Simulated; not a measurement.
`[NH2][AlH][NH2]` + `C=N` → `C=[N][AlH][NH2]` + NH₃  (ligand exchange at the Al–N bond)

Computed with an electronic-structure code on PBE0-D4/def2-TZVP structures; ΔE is electronic, products minus reactants. CCSD(T)/CBS adds triple-zeta CCSD(T) − MP2 to the extrapolated MP2 energy (def2 sets, frozen cores). This one scheme is used for every species. Functionals use def2-TZVPP. One conformer a species, not always the lowest.

Question: Is it downhill or uphill in electronic energy at CCSD(T)/CBS, and by how much? (An estimate is asked.)

Answer: The calculation gave: Uphill: ΔE = +21.1 kJ/mol.

Question: What do these levels give: PBE-D4, r2SCANh-D4, B2PLYP, BHLYP, CAM-B3LYP, LC-ωPBE? (Best estimate.)

Answer: the program gave: PBE-D4 15.1, r2SCANh-D4 16.1, B2PLYP 17.6, BHLYP 17.5, CAM-B3LYP 18.2, LC-ωPBE 20.7 kJ/mol.

Largest T1 diagnostic among the species: 0.013.

Leaving LDA and LC-ωPBE aside and taking each functional with its dispersion term where it has one, the values, not all of them listed here, spread over 6.2 kJ/mol, from BLYP-D4 to ωB97X-V.

Wall times of runs on species here (4 to 9 atoms): BLYP-D4/def2-TZVPP single point (4 runs), 0.46 to 2.1 s each; PBE0-D4/def2-TZVP vibrational analysis (4 runs), 7.5 s to 2 min each. They ran on 2 to 4 threads of various AMD EPYC, Arm Neoverse and Intel Xeon processors (where recorded). Some hosts were shared, and the program was a development build.
